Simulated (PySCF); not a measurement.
# Assignment exercise: C7H5BrF2

Cartesian coordinates in Å; atom numbers follow the order of the lines, from 1:
```xyz
15

F     2.5324   -1.3904   -0.6504
C     2.1705   -0.1633   -0.2167
F     2.5996    0.7327   -1.1326
C     0.6746   -0.0790   -0.0628
C    -0.1431   -1.0423   -0.6575
C    -1.5286   -0.9701   -0.5505
C    -2.1139    0.0752    0.1606
C    -1.3167    1.0458    0.7620
C     0.0695    0.9654    0.6447
Br    1.1163    2.3043    1.4735
H     2.6963    0.0398    0.7315
H     0.3311   -1.8595   -1.2034
H    -2.1517   -1.7328   -1.0219
H    -3.2004    0.1396    0.2541
H    -1.7635    1.8680    1.3231
```

All values are calculated (PySCF 2.14.0 with density-fitted response routines): PBE0-D3(BJ)/def2-SVP structure, GIAO PBE0/pcSseg-1 shieldings. Rapidly exchanging positions averaged, one conformer, no solvent model, relativity neglected.

References, each an isolated molecule treated in the same way: TMS for ¹³C (184.41 ppm) and ¹H (31.27 ppm).

Problem. Assign these signals to the numbered atoms. ¹³C{¹H} NMR (computed): δ 142.0, 141.4, 139.3, 136.6, 133.0, 132.6, 115.0.

Solution. 
142.0 → C9, aromatic carbon bearing bromine
141.4 → C4, substituted aromatic carbon
139.3 → C8, aromatic CH: the aromatic region
136.6 → C7, aromatic CH
133.0 → C5, aromatic CH
132.6 → C6, aromatic CH
115.0 → C2, sp3 CH bonded to 2 F, on an aromatic ring: 2 electronegative neighbours deshield it

C9 and C4; C5 and C6 lie closer than the usual error of such a calculation, so a measured spectrum could show them in the other order.

Problem. Assign these signals to the numbered atoms. ¹H NMR (600 MHz, computed): δ 7.92 (m, 1H), 7.69 (d, 1H), 7.50 (m, 1H), 7.49 (m, 1H), 6.84 (m, 1H).

Solution. 
| δ (ppm) | atoms | environment | reason |
| --- | --- | --- | --- |
| 7.92 | H12 | hydrogen on an aromatic CH | aromatic region |
| 7.69 | H15 | hydrogen on an aromatic CH | – |
| 7.50 | H13 | hydrogen on an aromatic CH | – |
| 7.49 | H14 | hydrogen on an aromatic CH | – |
| 6.84 | H11 | hydrogen on an sp3 CH bonded to 2 F, on an aromatic ring | its carbon carries F, an electronegative neighbour |

H13 and H14 lie closer than the usual error of such a calculation, so a measured spectrum could show them in the other order.

Spin–orbit coupling is missing: it shields a carbon bonded to bromine, so the measured shift of such a carbon is lower than the computed one. Splittings by ¹⁹F in the carbon and heteronuclear signals aren't shown, as no couplings were computed. Shifts are as computed. Against solution values, carbons near 30 ppm lie about +2 ppm off and those near 130 ppm about +5 ppm; carbons on Br a further +13 ppm. Of 1211 compounds with measured shifts, 218 miss one by over three times the rms of a fit or turn the order of signals round; such compounds aren't used in these exercises. No couplings were computed; multiplicities are counted from neighbouring protons, with m where these are inequivalent, close in shift, in a saturated or five-membered ring or joined by F or P, and br s for small geminal =CH2 splittings.

Time and hardware: the PBE0/pcSseg-1 NMR shielding run behind this (15 atoms in its input) took 76 s (wall time) on one thread (processor not recorded).
